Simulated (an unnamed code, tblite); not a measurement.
Species of one formula, C₂H₆CuN (singlet), each relaxed with PBE0-D4/def2-SVP in the unnamed code.

The xTB rows come from tblite. Correlated methods freeze 12 core orbitals.

A: At CCSD(T)/def2-TZVP, B2PLYP/def2-TZVP the test of the restricted singlet for broken spin symmetry was undecided. B: At CCSD(T)/def2-TZVP, B2PLYP/def2-TZVP the test of the restricted singlet for broken spin symmetry was undecided.

Other spin states weren't relaxed.

A: Cu(C2H4)(NH2) (C2H6CuN)

```xyz
10

C     0.3554   -1.3173    0.6767
C    -0.1722   -1.3857   -0.6000
Cu   -0.0344    0.5287   -0.0117
N    -0.1554    2.3068   -0.0632
H     1.4359   -1.3722    0.8474
H    -0.2751   -1.4683    1.5594
H    -1.2353   -1.5919   -0.7640
H     0.4757   -1.4967   -1.4760
H    -0.9551    2.8558    0.2343
H     0.5603    2.9407   -0.4028
```

B: Cu(NH3)(vinyl) (C₂H₆CuN)

```xyz
10

C    -0.3507    1.3965   -0.4744
C    -0.5747    1.4875   -1.7955
Cu    0.1066   -0.1631    0.4762
N     0.5860   -1.7952    1.4760
H     0.7411   -1.6045    2.4672
H     1.4415   -2.2242    1.1195
H    -0.1461   -2.5052    1.4220
H    -0.4557    2.3516    0.0697
H    -0.5081    0.6226   -2.4691
H    -0.8397    2.4341   -2.2917
```

**Question.** Estimate which lies lowest at each level, and how far above it the others are (kcal/mol).

**Answer.** 
| level | A | B |
| --- | --- | --- |
| GFN1-xTB | 7.3 | 0.0 |
| GFN2-xTB | 0.0 | 9.0 |
| HF/def2-TZVP | 13.4 | 0.0 |
| PBE-D4/def2-SVP | 0.0 | 3.9 |
| PBE-D4/def2-TZVP | 0.0 | 5.8 |
| BLYP-D4/def2-TZVP | 0.0 | 2.4 |
| r2SCAN-D4/def2-TZVP | 0.0 | 7.7 |
| B97M-V/def2-TZVP | 0.0 | 3.8 |
| PBE0-D4/def2-SVP | 1.0 | 0.0 |
| PBE0-D4/def2-TZVP | 0.0 | 2.2 |
| B2PLYP/def2-TZVP | 0.0 | 3.0 |
| RPA@PBE/def2-TZVP | 0.0 | 3.7 |
| MP2/def2-TZVP | 0.0 | 6.6 |
| CCSD/def2-TZVP | 2.1 | 0.0 |
| CCSD(T)/def2-TZVP | 0.0 | 1.2 |
Point groups (tolerance 0.1 Å): A C2v, B not assigned. From def2-SVP to def2-TZVP the PBE0 values move by up to 2.2 kcal/mol, so results in the small set are rough.

Timing (inputs of 10 atoms), wall time on Arm Neoverse V1: PBE0-D4/def2-SVP single point in the unnamed code (2 runs), 2.1 to 2.2 s each on 2 threads; PBE0-D4/def2-TZVP single point in the unnamed code (2 runs), 3.7 to 4 s each on 2 threads; B97M-V/def2-TZVP single point in the unnamed code (2 runs), 13 s each on 2 threads. The hosts were shared, so the times are rough. The unnamed code was a development build.
